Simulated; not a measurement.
Relaxing a trial structure of CH4AlBCl+

The starting geometry of this gas-phase singlet was optimised with GFN2-xTB.

```xyz
8

C    -0.8836    1.4324   -1.1641
Al    0.2232    1.4101   -2.8157
B    -0.7151   -0.1055   -1.3402
Cl    1.3176    1.6503   -4.4522
H    -1.8461    1.9121   -1.3730
H    -0.3471    1.9597   -0.3675
H     0.2109   -0.6489   -0.8581
H    -1.4844   -0.7049   -1.9986
```

Problem. Where would you expect an optimisation with r2SCAN-D4/def2-SVP to take it?

Solution. A bond breaks, giving a structure given below by its coordinates. Contacts that open: Al2–B3 (2.31 → 2.85 Å).

The energy falls by 0.31 eV over 12 steps:

```
step  E − E(last) (eV)
   1             0.313
   2             0.271
   3             0.152
   5             0.099
   6             0.046
   7             0.017
   8             0.013
  10             0.000
  11             0.000
  12             0.000
```

Final geometry (Å):

```yaml
atoms:
  - { symbol: C, position_ang: [-0.7380, 1.3159, -1.3724] }
  - { symbol: Al, position_ang: [0.2858, 1.6924, -2.9191] }
  - { symbol: B, position_ang: [-0.8341, -0.2412, -1.1552] }
  - { symbol: Cl, position_ang: [1.3761, 2.1192, -4.5701] }
  - { symbol: H, position_ang: [-1.7094, 1.8060, -1.5881] }
  - { symbol: H, position_ang: [-0.1964, 1.8567, -0.5699] }
  - { symbol: H, position_ang: [0.0139, -0.7931, -0.5065] }
  - { symbol: H, position_ang: [-1.7225, -0.8506, -1.6881] }
```

Frequencies at the end are all real (lowest 84 cm⁻¹). Run with an electronic-structure code, 22 s on 2 threads of Intel(R) Xeon(R) Platinum 8259CL CPU @ 2.50GHz (Skylake/Cascade Lake) (shared host).
